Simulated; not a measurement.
A set of 12 reactions (redistribution), with CCSD(T)/CBS values in kJ/mol:

```
                                                                                                                                             reaction      ΔE
                                                                `C[Se][SiH2]S` + `C[O][Hf]([F])([Cl])[S]C` → `C[O][Hf]([F])([Cl])[Se]C` + `CS[SiH2]S`    -3.4
                                                                             `[F][Al]([Br])[Br]` + `OCN[SiH2]S` → `[SH][Al]([Br])[Br]` + `OCN[SiH2]F`   -23.9
                                                                         `O=C[O][SnH3]` + `N[SiH2]C(F)[SiH3]` → `F[CH]([SiH3])[SnH3]` + `N[SiH2]OC=O`   -32.9
                                                                `Cl[SiH](Cl)[GeH3]` + `C=N/C([SiH3])=C\F` → `F[SiH](Cl)[GeH3]` + `C=N/C([SiH3])=C\Cl`   -62.9
`[SiH3][SiH2][GeH2][SiH2][GeH3]` + `[SiH3][SiH2][SiH2][SiH2][SiH2][SiH3]` → `[SiH3][SiH2][SiH2][SiH2][GeH3]` + `[SiH3][SiH2][SiH2][GeH2][SiH2][SiH3]`    -1.0
                                                                                `FC[SiH2][ZnH]` + `COB(N)[SiH3]` → `NB([SiH3])[O][ZnH]` + `C[SiH2]CF`  -114.4
                                                                  `[OH][Ga]([OH])[SH]` + `S[SiH]1C[SiH2]1` → `[OH][Ga]([SH])[SH]` + `O[SiH]1C[SiH2]1`   -30.8
                                                                                         `[SiH3]C[S][GaH2]` + `FCBCl` → `Cl[BH][GaH2]` + `FCSC[SiH3]`   150.6
                                                            `[AlH2][SiH]([SiH3])[SiH3]` + `C[NH][AlH2]` → `C[SiH]([SiH3])[SiH3]` + `[AlH2][NH][AlH2]`  -157.5
                                                                                  `CB(S)Br` + `[SiH3]/C=C/C[SiH3]` → `CB(S)C[SiH3]` + `[SiH3]/C=C/Br`    79.1
                                                            `C[O][InH][Cl]` + `CC(C)[NH][In]([Cl])[Cl]` → `CC(C)[NH][InH][Cl]` + `C[O][In]([Cl])[Cl]`     8.9
                                                                          `[F][SnH2][O]C(F)(F)F` + `[SnH3][I]` → `[F][SnH2][I]` + `FC(F)(F)[O][SnH3]`     0.9
```

Calculated with an electronic-structure code (gas phase, PBE0-D4/def2-TZVP geometries, no zero-point term in ΔE). CCSD(T)/CBS adds triple-zeta CCSD(T) − MP2 to the extrapolated MP2 energy (def2 sets, frozen cores). Double bonds are as drawn, so ΔE can hold a change between cis and trans. Functionals use def2-TZVPP. B3LYP here is the variant with VWN-RPA as its local correlation; programs differ in this. Elements past krypton have def2 core potentials. For Br, Ga, Ge, Hf, I, In, Se, Sn outer-core shells are correlated without core-valence functions, which leaves a few kJ/mol of doubt a bond. Scalar relativity is left out up to krypton. Each species was taken in one conformer, which may not be the lowest. Close contacts that the SMILES don't draw, and that count in the energies: Zn···N 2.18 Å in `NB([SiH3])[O][ZnH]`; H···Si 1.63 Å in `O[SiH]1C[SiH2]1`.

**Question.** Give the mean, mean absolute and largest difference (level minus CCSD(T)/CBS, kJ/mol) for: PBE-D4, r2SCAN-D4, PBE0-D4, B3LYP-D4, B2PLYP, r2SCAN, PBE0, HF/def2-TZVPP, SCS-MP2/def2-TZVPP, CCSD(T)/def2-TZVPP, HF/def2-QZVPP, MP2/def2-QZVPP, MP2/CBS(def2), CCSD/CBS(def2). (Estimate.)

**Answer.** Computed: 
```csv
level,mean,mean absolute,largest
PBE-D4,5.2,7.6,27.5
r2SCAN-D4,2.4,3.2,8.3
PBE0-D4,4.6,5.1,22.8
B3LYP-D4,2.2,4.2,22.4
B2PLYP,0.3,2.0,9.5
r2SCAN,2.3,3.0,8.5
PBE0,4.2,5.2,23.6
HF/def2-TZVPP,1.0,6.6,14.4
SCS-MP2/def2-TZVPP,-1.4,2.7,-6.8
CCSD(T)/def2-TZVPP,-0.4,1.2,-3.3
HF/def2-QZVPP,0.5,6.1,11.7
MP2/def2-QZVPP,-1.4,3.8,-10.7
MP2/CBS(def2),-1.1,3.7,-10.8
CCSD/CBS(def2),-0.1,1.1,-2.6
```

The largest T1 diagnostic in the set is 0.017, for `O=C[O][SnH3]` (customary mark 0.02).

CCSD(T)/CBS is a level of theory with its own doubt, and the functionals carry their triple-zeta basis error, so these figures describe this set and don't rank the functionals.

Wall times of runs on species here (4 to 20 atoms): PBE-D4/def2-TZVPP single point (48 runs), 1 to 12 s each on 2 to 4 threads, plus one NVIDIA H100 GPU for 8 of the runs; r2SCAN-D4/def2-TZVPP single point (48 runs), 1.9 to 13 s each on 2 to 4 threads, plus one NVIDIA H100 GPU for 8 of the runs; B3LYP-D4/def2-TZVPP single point (48 runs), 1.4 to 12 s each on 2 to 4 threads, plus one NVIDIA H100 GPU for 8 of the runs; CCSD(T)/def2-QZVPP single point (2 runs), 28 to 29 s each on one NVIDIA H100 GPU, with 2 threads; PBE0-D4/def2-TZVP relaxation (48 runs), 6 s to 3.2 min each on 2 to 4 threads, plus one NVIDIA H100 GPU for 11 of the runs; PBE0-D4/def2-TZVP vibrational analysis (27 runs), 27 s to 6.5 min each on 2 to 4 threads, plus one NVIDIA H100 GPU for 3 of the runs. They ran on various AMD EPYC, Arm Neoverse and Intel Xeon processors (where recorded). Some hosts and some GPUs were shared, so the times are rough. The program was a development build.
